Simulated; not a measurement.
Isolated molecules relaxed with PBE0-D4/def2-TZVP; ΔE leaves out vibrations. CCSD(T)/CBS is the MP2 limit (def2-TZVPP, def2-QZVPP) plus CCSD(T) − MP2 in def2-TZVPP, frozen cores. Functionals use def2-TZVPP. B3LYP here is the variant with VWN-RPA as its local correlation; programs differ in this. Scalar relativity is left out up to krypton. One conformer a species, not always the lowest.

Reaction (substitution at a C–C bond): `[ZnH][CH2]C1CO1` + `[SiH3]S` → `[SiH3]SC1CO1` + `[CH3][ZnH]`

`[ZnH][CH2]C1CO1`:

Cartesian coordinates in Å:
```
Zn 0.106 1.726 0.925
C -0.942 0.063 0.732
C -0.434 -0.509 -0.550
C 0.964 -0.896 -0.706
O 0.514 0.334 -1.260
H 0.876 3.045 1.151
H -0.815 -0.633 1.565
H -2.007 0.298 0.665
H -1.142 -0.972 -1.235
H 1.633 -0.807 0.148
H 1.247 -1.649 -1.436
```

`[SiH3]S`:

Cartesian coordinates in Å:
```
Si 0.476 0.227 0.021
S -1.058 -1.171 0.530
H 0.854 0.127 -1.412
H 1.628 -0.146 0.875
H 0.061 1.623 0.310
H -1.961 -0.661 -0.325
```

`[SiH3]SC1CO1`:

Z-matrix (Å, degrees):
```
Si
S 1 2.138
H 1 1.483 2 112.0
H 1 1.483 2 105.5 3 -119.8
H 1 1.487 2 109.6 3 121.2
C 2 1.790 1 98.4 3 -68.9
O 6 1.408 2 118.7 1 78.4
C 6 1.458 2 119.1 1 147.3
H 6 1.087 2 114.3 1 -62.1
H 8 1.087 6 119.6 2 148.4
H 8 1.087 6 118.6 2 -4.5
```

`[CH3][ZnH]`:

Cartesian coordinates in Å:
```
C -0.590 -0.349 0.176
Zn 1.028 0.609 -0.306
H -1.341 -0.275 -0.615
H -0.384 -1.410 0.343
H -1.028 0.055 1.092
H 2.315 1.371 -0.690
```

```tsv
level	ΔE (kJ/mol)	difference from CCSD(T)/CBS
PBE-D4	10.9	-9.6
r2SCAN-D4	16.4	-4.1
PBE0-D4	15.8	-4.7
B3LYP-D4	14.0	-6.5
ωB97X-V	19.6	-0.9
ωB97M-V	20.3	-0.2
B2PLYP	17.2	-3.3
PBE	11.2	-9.3
r2SCAN	16.6	-3.9
PBE0	16.3	-4.2
B3LYP	14.6	-5.9
HF/def2-TZVPP	25.1	4.6
MP2/def2-TZVPP	19.7	-0.8
SCS-MP2/def2-TZVPP	20.8	0.3
CCSD/def2-TZVPP	25.3	4.8
CCSD(T)/def2-TZVPP	23.8	3.3
HF/def2-QZVPP	24.4	3.9
MP2/def2-QZVPP	17.6	-2.9
SCS-MP2/def2-QZVPP	18.7	-1.8
HF/CBS(def2)	24.3	3.8
MP2/CBS(def2)	16.4	-4.1
CCSD/CBS(def2)	22.0	1.5
CCSD(T)/CBS	20.5	0
```

Largest T1 diagnostic among the species: 0.014.

From PBE to PBE0 (25 % exact exchange), in def2-TZVPP and without D4, ΔE moves by +5.1 kJ/mol.

CCSD(T)/CBS has its own doubt, a few kJ/mol, so smaller differences from it don't rank the levels.

Wall times of runs on species here (6 to 11 atoms): PBE-D4/def2-TZVPP single point (4 runs), 0.9 to 2.3 s each on 2 to 4 threads, plus one NVIDIA H100 GPU for one of the runs; r2SCAN-D4/def2-TZVPP single point (4 runs), 1.6 to 2.9 s each on 2 to 4 threads, plus one NVIDIA H100 GPU for one of the runs; MP2/def2-QZVPP single point (2 runs), 5.5 to 7.5 s each on 2 to 4 threads; CCSD(T)/def2-TZVPP single point (2 runs), 8 to 41 s each on 2 to 4 threads. They ran on various AMD EPYC and Arm Neoverse processors (where recorded). Some hosts and some GPUs were shared, so the times are rough. The program was a development build.
